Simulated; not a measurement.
Ideal-gas functions of C2H4O2Si (`C=C1O[SiH2]O1`) at 298.15 K and 1 bar, from a frequency run at PBE0-D4/def2-TZVP.

Molar mass 88.14 g/mol, point group C2v (symmetry number 2), electronic degeneracy 1, moments of inertia 42.614, 137.686, 174.276 u Å². Harmonic wavenumbers (cm⁻¹, unscaled): 153, 380, 537, 614, 637, 690, 718, 779, 783, 796, 911, 941, 967, 1011, 1233, 1397, 1782, 2266, 2272, 3210, 3312.

Use S(trans) = R[1.5 ln M + 2.5 ln T − 1.1517]; rotational temperatures θ = 24.2544 K / I; S(rot) = R[ln(√π/σ · √(T³/θAθBθC)) + 1.5]; for each mode x = 1.438777 ν̃/T, S = R[x/(eˣ − 1) − ln(1 − e⁻ˣ)] and H = RT x/(eˣ − 1); 1 cm⁻¹ = 0.0119627 kJ/mol; R = 8.31446 J/(mol·K).

**Question.** By hand: the entropy, in J/(mol·K).

**Answer.** Translation 164.7. Rotation: θ = 0.5692, 0.1762, 0.1392 K, giving 100.3. Vibration, mode by mode: 11.02, 4.35, 2.39, 1.78, 1.63, 1.33, 1.19, 0.94, 0.93, 0.88, 0.56, 0.50, 0.45, 0.37, 0.15, 0.08, 0.01, 0.00, 0.00, 0.00, 0.00, in all 28.6. Electronic 0.0. Sum 293.6 J/(mol·K).

**Question.** By hand: H − E and G − E in kJ/mol, counted from the electronic energy.

**Answer.** Zero-point energy ½ × 25389 × 0.0119627 = 151.9; thermal vibration 5.6; translation, rotation and pV give 4 RT = 9.9. H − E = 167.4 kJ/mol, and G − E = 167.4 − 298.15 × 293.6/1000 = 79.9 kJ/mol.

Vibration gives 10 % of the entropy.

Wall times of runs on this molecule (9 atoms): PBE0-D4/def2-TZVP relaxation, 28 s; PBE0-D4/def2-TZVP vibrational analysis, 3 min. They ran on 2 threads of Arm Neoverse V1. The hosts were shared, and the program was a development build.
